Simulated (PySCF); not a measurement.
Input for PySCF:
```python
from pyscf import gto, scf

mol = gto.M(
    atom='''
C    -0.58722347   -1.34233071   -0.01665540
C     0.72483866   -1.11555901   -0.21402947
Si    1.00410649    0.74584399   -0.10262398
C    -0.82971314    1.03765891    0.22474809
C    -1.43890374   -0.16266385    0.22373427
H    -1.03131349   -2.32559879   -0.02655408
H     1.44215828   -1.89772711   -0.39860849
H     2.16313959    1.60676650   -0.22108212
H    -1.34834372    1.96741197    0.38902024
H    -2.49712141   -0.29530048    0.38717522
''',
    basis='pc-1',
    charge=1,
    verbose=4,
)

mf = scf.RHF(mol)
mf = mf.density_fit(auxbasis='def2-universal-jkfit')
mf.kernel()
```

Q: Give the nuclear repulsion energy at the level DF-HF/pc-1 run with PySCF.

A: 190.8955 Eh

Q: Estimate the Mulliken (on the basis functions themselves) charges in atom order that DF-HF/pc-1 returns for this input.

A: C1 0.01, C2 -0.55, Si3 1.29, C4 -0.55, C5 0.01, H6 0.18, H7 0.18, H8 0.06, H9 0.18, H10 0.18
